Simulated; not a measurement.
Problem. Neutral moscovium, [Rn] 5f14 6d10 7s2 7p3. All-electron calculation, non-relativistic Kohn-Sham, PBE, spin-polarised, spherical densities, point nucleus. Program: a radial shooting solver on a logarithmic mesh with Libxc functionals. Every spin shell is full or empty, so the densities are truly spherical. Functionals are evaluated on that one density, not self-consistently. Rank these exchange functionals by their error against the exact value of the orbitals, and give that value: LDA, B88, PBEsol, revPBE, PW91, PW86, WC, AM05, G96, EV93, APBE, TASK, MVS.

Solution. Exact: -620.459 hartree. From best to worst, with 100 (|E| - |E exact|)/|E exact| (equal figures are ties): PW91 0.00, MVS -0.01, B88 +0.01, APBE +0.14, revPBE -0.30, G96 +0.44, PW86 -0.54, WC -0.57, EV93 -0.63, PBEsol -1.59, TASK -1.61, AM05 -3.12, LDA -3.26.

Time and hardware: the calculation behind this took 0.4 s on one thread (processor not recorded).
